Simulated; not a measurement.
Reactions of `C[BH][AlH][SiH2]C`.

Computed with an electronic-structure code on PBE0-D4/def2-TZVP structures; ΔE is electronic, products minus reactants. CCSD(T)/CBS adds triple-zeta CCSD(T) − MP2 to the extrapolated MP2 energy (def2 sets, frozen cores). This one scheme is used for every species. DFT in def2-TZVPP. Elements past krypton have def2 core potentials. For Br, In, Se outer-core shells are correlated without core-valence functions, which leaves a few kJ/mol of doubt a bond. Scalar relativity is left out up to krypton. One conformer a species, not always the lowest.

```tsv
reaction	r2SCAN-D4 (kJ/mol)	PBE0-D4 (kJ/mol)
`C[BH][AlH][SiH2]C` + HBr → `C[SiH2]Br` + `C[BH][AlH2]`	-93	-86
`C[BH][AlH][SiH2]C` + `C#CSS` → `C#CSS[SiH2]C` + `C[BH][AlH2]`	-57	-52
`C[BH][AlH][SiH2]C` + `C[SeH]` → `C[SiH2][Se]C` + `C[BH][AlH2]`	-57	-53
`C[BH][AlH][SiH2]C` + `CS[SiH2]O` → `CB[SiH2]SC` + `C[SiH2][AlH][OH]`	-60	-59
`C[BH][AlH][SiH2]C` + `BN` → `BN[SiH2]C` + `C[BH][AlH2]`	-32	-24
`C[BH][AlH][SiH2]C` + CH₄ → `[CH3][AlH][SiH2]C` + `BC`	-19	-16
`C[BH][AlH][SiH2]C` + `N[SiH2]F` → `C[BH][AlH2]` + `C[SiH2]N[SiH2]F`	-48	-41
`C[BH][AlH][SiH2]C` + `[CH3][InH2]` → `[CH3][AlH][SiH2]C` + `C[BH][InH2]`	-40	-36
`C[BH][AlH][SiH2]C` + `[AlH3]` → `C[SiH2][AlH][AlH2]` + `BC`	-37	-41
`C[BH][AlH][SiH2]C` + `NCF` → `C[SiH2]NCF` + `C[BH][AlH2]`	-35	-27
```

**Question.** Give the CCSD(T)/CBS values in the same order. (Best estimate.)

**Answer.** The program gave: -98, -62, -63, -60, -41, -22, -56, -37, -38, -42 kJ/mol.

Largest T1 diagnostic: 0.014, for `C[BH][InH2]`.

Wall times of runs on species here (2 to 15 atoms): PBE0-D4/def2-TZVPP single point (24 runs), 0.25 to 5.5 s each on 2 to 4 threads, plus one NVIDIA H100 GPU for one of the runs; PBE0-D4/def2-TZVP vibrational analysis (20 runs), 1.7 s to 4.3 min each on 2 to 4 threads. They ran on various AMD EPYC, Arm Neoverse and Intel Xeon processors (where recorded). Some hosts and some GPUs were shared with other jobs. The program was a development build.
